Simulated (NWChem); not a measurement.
```
                       SMILES   formula       geometry optimised at
-  --------------------------  --------  --------------------------
A  [Ti]([OH])([OH])([Cl])[OH]  TiH3O3Cl               PBE0/def2-SVP
B               [SiH3]C1=NCC1   C3H7NSi               PBE0/def2-SVP
C                     FB(F)Cl     BClF2  B3LYP/6-31G* (spherical d)
D                C=CC#C[SiH3]    C4H6Si               PBE0/def2-SVP
```

Question: Rank by dipole moment, lowest first, as NWChem gives it at B3LYP/cc-pVTZ. Flexible species stand in one conformer each, which need not be the lowest.

Answer: C (0.18 D), D (1.10 D), B (2.14 D), A (3.58 D)
